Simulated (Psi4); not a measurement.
H$_{6}$BP, charge +1, doublet, at a GFN2-xTB geometry (a state made from the parent by changing its charge; the spin is typed, not shown lowest). Base run: HF/aug-cc-pVDZ (Psi4 1.11).

The Psi4 input:
```
memory 2 GB

molecule mol {
1 2
B     0.452468    1.031752    0.709243
H     1.556634    1.120764    1.166773
H     0.547867    1.946340   -0.053854
H    -0.125136    0.998201    1.754775
P    -0.199921   -0.436466   -0.303201
H     0.470160   -0.696380   -1.479839
H    -1.504052   -0.327519   -0.731364
H    -0.208990   -1.653179    0.345310
}

set {
  basis aug-cc-pvdz
  reference uhf
}

energy('scf')
print_variables()
```

Variants of this job, named by their change:

```tsv
change	ΔE vs base (mEh)	basis functions	orbitals kept	SCF cycles
base	0.000	104	104	11
s_tolerance = 1e-6 (with s_orthogonalization canonical)	0.000	104	104	11
s_tolerance = 1e-3 (with s_orthogonalization canonical)	1.001	104	96	11
s_orthogonalization = symmetric	0.000	104	104	11
s_tolerance = 1e-2 (with s_orthogonalization canonical)	2.337	104	89	11
puream = off	-0.192	108	108	11
s_tolerance = 1e-4 (with s_orthogonalization canonical)	0.075	104	103	11
s_orthogonalization = partialcholesky	0.000	104	104	11
s_tolerance = 1e-5 (with s_orthogonalization canonical)	0.000	104	104	11
```

Open shells are given as the SCF converged; they aren't shown to be the lowest states, and a large step between rows can be another state.
